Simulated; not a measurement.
Total energies of the cluster BC₇ from the program at PBE-D4/def2-TZVP, gas phase (1 Eh = 27.2114 eV = 2625.5 kJ/mol). The reference geometry is relaxed at PBE-D4/def2-SVP.

Cartesian coordinates in Å:
```
B -0.954 0.175 -1.122
C 0.371 -1.287 1.470
C -0.301 1.423 -1.513
C -0.586 -1.297 0.502
C 1.323 0.957 0.539
C 0.987 -0.158 1.140
C 0.535 1.256 -0.519
C -1.375 -1.068 -0.497
```

| state | geometry | energy (Eh) |
| --- | --- | --- |
| charge 0 doublet | reference | -290.98215 |
| charge 1 singlet | reference | -290.67125 |
| free B atom (doublet) | – | -24.61008 |
| free C atom (triplet) | – | -37.79597 |

(1) Work out the vertical ionisation energy to the singlet.

(2) What is the binding energy per atom against free atoms?

(1) E(charge 1 singlet) − E(charge 0 doublet) = -290.67125 − (-290.98215) = 0.31090 Eh = 8.46 eV. For comparison, −ε of the highest occupied level of the spin that leaves is 5.64 eV at this level, 2.82 eV less.

(2) Atoms: 1 × (-24.61008) + 7 × (-37.79597) = -289.18187 Eh. Binding: -289.18187 − (-290.98215) = 1.80028 Eh = 48.99 eV, or 6.12 eV for each of 8 atoms (no zero-point energy, no counterpoise term).

The structure comes from a short search, and lower isomers may exist.

Time and hardware: of two timed runs behind this (PBE-D4/def2-TZVP single point; inputs of 8 atoms), the shorter took 2.2 s of wall time and the longer 4.5 s, on 4 threads of Arm Neoverse V2. Launch command: `dft run in.yaml --threads 4 --pin off --events-out ev --progress --plain --max-ram 4787MiB`. The hosts were shared, and the program was a development build.
